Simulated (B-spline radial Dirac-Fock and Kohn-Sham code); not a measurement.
# Binding energies of Np⁷⁹⁺

System: neptunium as Np⁷⁹⁺, [Ne] 3s2 3p2; nuclear rms radius 5.7436 fm (A = 237).

Input of the calculation (task.json; shells as n, l, electrons):

```json
{"items": [{
  "Z": 93,
  "q": 79,
  "cfg": [[1, 0, 2], [2, 0, 2], [2, 1, 6], [3, 0, 2], [3, 1, 2]],
  "A": 237,
  "rrms": 5.7436,
  "do": ["binding"]
}]}
```

Run with: `python xray_run.py task.json out`

Level of theory: multi-electron Dirac-Fock with separately optimised hole states, Breit and Lamb-shift corrections added in first order; a B-spline atomic structure program. The model has no electron correlation. Energies are counted from the vacuum level.

All terms are in eV, carry their sign (relaxation lowers the binding energy) and add up to the binding energy; ⟨r⟩ is the mean radius of the orbital in the initial state.

| subshell | −ε (Koopmans) | relaxation | Gaunt | retardation | QED | binding energy | ⟨r⟩ (bohr) |
| --- | --- | --- | --- | --- | --- | --- | --- |
| 1s | 127202.1 | -34.73 | -535.82 | 48.23 | -267.05 | 126412.7 | 0.013 |
| 2s | 29891.0 | -6.05 | -64.17 | 4.57 | -45.82 | 29779.5 | 0.055 |
| 2p1/2 | 29147.7 | -9.32 | -107.22 | 8.52 | -4.37 | 29035.3 | 0.044 |
| 2p3/2 | 25005.0 | -6.13 | -65.05 | 15.42 | -6.57 | 24942.7 | 0.054 |
| 3s | 12023.5 | -0.59 | -16.88 | 1.83 | -12.51 | 11995.4 | 0.135 |
| 3p | 11030.1 | -0.59 | -20.30 | 4.22 | -2.13 | 11011.3 | 0.141 |

For the deepest level, K (1s), the Breit terms make up -0.386 % of the binding energy, QED -0.211 % and orbital relaxation -0.027 %.

Spin-orbit splittings: 2p 4092.6 eV.

Going to the tabulated ground configuration of the next ion removes an electron from M2,3 (3p), computed at 11011.3 eV. NIST lists 11730 ± 140 eV as the ionisation energy of this species (theoretical), +718.72 eV from the computed value. Where a p, d or f shell is open in either ion the computed value averages over both j values and all terms, while the table refers to the lowest levels; that difference holds spin-orbit splitting (largest in heavy or highly charged ions), term energies where several electrons share open shells, and correlation, and it can reach 10 % or more.
